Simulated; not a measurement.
Computed with an electronic-structure code on PBE0-D4/def2-TZVP structures; ΔE is electronic, products minus reactants. CCSD(T)/CBS adds triple-zeta CCSD(T) − MP2 to the extrapolated MP2 energy (def2 sets, frozen cores). This one scheme is used for every species. DFT in def2-TZVPP. For Ga outer-core shells are correlated without core-valence functions, which leaves a few kJ/mol of doubt a bond. Scalar relativity is left out up to krypton. Each species was taken in one conformer, which may not be the lowest.

Reaction (formal exchange of groups at the Si–C bond): `C[SiH2]C(F)Cl` + `[Cl][GaH2]` → `C[SiH2][GaH][Cl]` + `FCCl`

| level | ΔE (kcal/mol) |
| --- | --- |
| ωB97X-V | -7.0 |
| SCS-MP2/def2-TZVPP | -7.3 |
| HF/def2-QZVPP | -7.7 |
| HF/CBS(def2) | -7.7 |

Problem. What does CCSD(T)/CBS give? (Estimate.)

Solution. The calculation gave: -8.1 kcal/mol. The listed levels differ from it by 1.1, 0.8, 0.4, 0.4 kcal/mol.

Largest T1 diagnostic among the species: 0.012.

The D4 term adds +0.7 kcal/mol with B3LYP and +0.4 kcal/mol with PBE0; it sums over pairs of atoms, weighted by their polarisabilities, and B3LYP, whose exchange is more repulsive, gets the larger term.

B3LYP here is the variant with VWN-RPA as its local correlation; programs differ in this.

CCSD(T)/CBS has its own doubt, a few kJ/mol and more with outer-core shells, so smaller differences from it don't rank the levels.

Wall times of runs on species here (4 to 11 atoms): PBE0-D4/def2-TZVPP single point (4 runs), 0.6 to 6 s each; PBE0-D4/def2-TZVP vibrational analysis (3 runs), 6 s to 4.2 min each; PBE0-D4/def2-TZVP relaxation (3 runs), 2.7 s to 2.1 min each; CCSD(T)/def2-TZVPP single point (4 runs), 1.4 s to 6.2 min each. They ran on 2 to 4 threads of Arm Neoverse V2 or Intel Xeon Platinum 8375C. The hosts were shared, and the program was a development build.
